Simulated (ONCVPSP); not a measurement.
# No (Z = 102): ONCV pseudisation with PBEsol, scalar-relativistic reference atom.

* Element: No
* Generator: ONCVPSP 4.0.1
* Type: optimised norm-conserving Vanderbilt (ONCV)
* Functional: PBEsol
* Relativity: scalar-relativistic
* Frozen core: [Xe] 4f14 5d10
* Valence charge: 24
* Reference configuration: 5f14 6s2 6p6 7s2
* Partial waves: 6s+7s: rc 2.10 bohr, ncon 3, nbas 6, qcut 7.4 1/bohr, 2 projectors; 6p: rc 2.40 bohr, ncon 4, nbas 8, qcut 6.6 1/bohr, 2 projectors, debl 2.6 Ha; d scattering state at 0.03 Ha: rc 2.50 bohr, ncon 4, nbas 7, qcut 3.3 1/bohr, 2 projectors, debl 3.6 Ha; 5f: rc 0.85 bohr, ncon 4, nbas 8, qcut 12.5 1/bohr, 2 projectors, debl 3.3 Ha
* Local potential: polynomial inside 0.65 bohr (lpopt 5, dvloc0 3 Ha)
* Core correction: polynomial model core, fcfact 0.45

In the d channel the program set the typed energies aside and used 0.050, 3.650 Ha.

- Cutoffs needed: 304 Ha and 374 Ha (the cutoffs (Ha) at which the residual kinetic energy of the hardest occupied pseudo-wave falls to 1 and 0.1 mHa per electron)
- Ghost test: ghosts flagged at negative energy: s at -1078.7 eV, s at -34.4 eV, p at -611.7 eV, d at -182.6 eV; GHOST(+) flagged for p at 150.1 eV; a true bound ghost makes a file unfit for plane-wave use
- Largest excitation error: -87 meV (all-electron minus pseudo) for 5f14 6s2 6p5 7s2, out of 4 test configurations
- rms error of d²Exc/dni dnj: 3.90 mHa without and 1.19 mHa with the model core

Timing: the ONCVPSP run behind this took 6.7 s of wall time on one thread (processor not recorded).
